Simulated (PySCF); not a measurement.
Job file and geometry (Å, from GFN2-xTB) of an NMR shielding run on SMILES C=C(F)C[Si@](C)([SiH3])OC, C$_{5}$H$_{13}$FOSi$_{2}$, PySCF, GIAO PBE0/pcSseg-1 NMR shielding, non-relativistic, gas phase; density fitting, a coarse starting grid and PySCF grid level 2 are the driver's defaults:

```
$ OMP_NUM_THREADS=1 python probes_run.py task.json out

{"job": {"kind": "nmr", "xc": "PBE0", "basis": "pcSseg-1"}, "charge": 0, "multiplicity": 1}
C      3.042751    -0.546396    -1.009136
C      2.406419    -0.189055     0.092041
F      2.611368    -0.917823     1.223799
C      1.413048     0.886145     0.272180
Si    -0.360865     0.147319     0.236034
C     -0.643716    -0.896439     1.812688
Si    -0.750021    -1.051779    -1.711314
O     -1.225789     1.537811     0.299155
C     -2.614084     1.666219     0.290950
H      3.722557    -1.378589    -1.020604
H      2.903810     0.000293    -1.921428
H      1.585983     1.380067     1.227595
H      1.526396     1.623307    -0.518436
H      0.090473    -1.691715     1.896847
H     -0.565033    -0.285806     2.710320
H     -1.628059    -1.359646     1.817449
H     -0.443295    -0.293631    -2.931126
H      0.027701    -2.290166    -1.782898
H     -2.161208    -1.445839    -1.849781
H     -3.041467     1.184438    -0.592209
H     -3.051356     1.211646     1.183106
H     -2.856024     2.729024     0.273917
```

Q: What does the program print?

A: 
```
coarse grid: 18912 points
cycle   1  E = -951.4917554179  dE =  8.339e-01  |g| = 8.534e-01  |ddm| = 4.097e+00
cycle   2  E = -951.3321148326  dE =  1.596e-01  |g| = 1.263e+00  |ddm| = 1.848e+00
cycle   3  E = -951.6278081318  dE = -2.957e-01  |g| = 1.578e-01  |ddm| = 1.328e+00
cycle   4  E = -951.6327727334  dE = -4.965e-03  |g| = 4.314e-02  |ddm| = 1.705e-01
cycle   5  E = -951.6331554466  dE = -3.827e-04  |g| = 1.042e-02  |ddm| = 4.179e-02
cycle   6  E = -951.6331749291  dE = -1.948e-05  |g| = 4.363e-03  |ddm| = 1.198e-02
cycle   7  E = -951.6331785773  dE = -3.648e-06  |g| = 8.123e-04  |ddm| = 3.805e-03
final grid: 172544 points
cycle   8  E = -951.7023642160  dE = -3.954e-05  |g| = 1.199e-02  |ddm| = 2.724e-02
cycle   9  E = -951.7023380351  dE =  2.618e-05  |g| = 1.713e-02  |ddm| = 2.057e-02
cycle  10  E = -951.7023932289  dE = -5.519e-05  |g| = 1.697e-03  |ddm| = 1.272e-02
cycle  11  E = -951.7023938110  dE = -5.821e-07  |g| = 2.280e-04  |ddm| = 1.720e-03
cycle  12  E = -951.7023938191  dE = -8.092e-09  |g| = 1.108e-04  |ddm| = 2.739e-04
cycle  13  E = -951.7023938209  dE = -1.799e-09  |g| = 2.989e-05  |ddm| = 9.485e-05
cycle  14  E = -951.7023938210  dE = -1.421e-10  |g| = 7.238e-06  |ddm| = 2.998e-05
converged SCF energy = -951.7023938210

GIAO shielding tensors (ppm)
atom      isotropic    diamagn.    paramagn.     s11        s22        s33       span
  0 C       93.773     258.737    -164.964     -4.366    127.947    157.737    162.103
  1 C       10.960     255.279    -244.319    -98.673     61.845     69.709    168.381
  2 F      254.956     478.050    -223.094    150.231    281.224    333.414    183.182
  3 C      157.126     257.195    -100.069    137.522    151.838    182.017     44.495
  4 Si     329.653     882.765    -553.113    288.834    323.340    376.783     87.949
  5 C      184.646     257.575     -72.930    174.442    182.736    196.759     22.317
  6 Si     481.332     882.931    -401.599    464.203    480.393    499.400     35.198
  7 O      317.320     400.968     -83.647    254.722    345.454    351.786     97.064
  8 C      133.598     242.998    -109.400    106.822    109.277    184.694     77.872
  9 H       27.107      29.652      -2.546     23.724     25.539     32.058      8.334
 10 H       27.458      33.097      -5.639     24.462     26.263     31.650      7.188
 11 H       29.631      32.341      -2.710     26.449     28.414     34.031      7.582
 12 H       29.606      34.276      -4.670     26.105     28.933     33.781      7.676
 13 H       31.332      33.175      -1.843     26.925     29.795     37.276     10.351
 14 H       31.313      32.164      -0.851     27.688     28.080     38.171     10.483
 15 H       31.195      32.327      -1.132     26.961     29.048     37.575     10.614
 16 H       28.488      31.143      -2.655     25.197     26.146     34.121      8.924
 17 H       28.404      31.128      -2.724     24.852     27.037     33.323      8.471
 18 H       28.326      30.543      -2.217     25.021     26.305     33.652      8.631
 19 H       28.139      29.612      -1.473     23.426     26.709     34.282     10.856
 20 H       28.053      29.156      -1.103     23.430     26.171     34.558     11.128
 21 H       27.762      27.834      -0.072     23.221     25.253     34.811     11.590
```

Q: Turn these shieldings into chemical shifts. References, each an isolated molecule treated in the same way: 13C (σref 186.93), 29Si (σref 349.16), 1H (σref 31.72) vs TMS; 19F (σref 170.95) against CFCl3; H2O for 17O (σref 336.08).

A: Averaging equivalent atoms: C 1: 176.0; C 0: 93.2; C 8: 53.3; C 3: 29.8; C 5: 2.3; F 2: -84.0; Si 4: 19.5; Si 6: -132.2; O 7: 18.8; H 9: 4.61; H 10: 4.26; H 19/20/21: 3.73; H 16/17/18: 3.31; H 12: 2.11; H 11: 2.09; H 13/14/15: 0.44 ppm. Unscaled 19F shifts against computed CFCl3 carry errors that often reach 10 to 50 ppm. Experimental scales use liquid or dissolved standards, which lie at an offset from isolated H2O (liquid H2O: subtract about 36 ppm).

Size and cost of the density-fitted run: 232 basis functions, 2 min wall time on 1 thread of an AMD EPYC, shared host; peak memory 1 GiB.
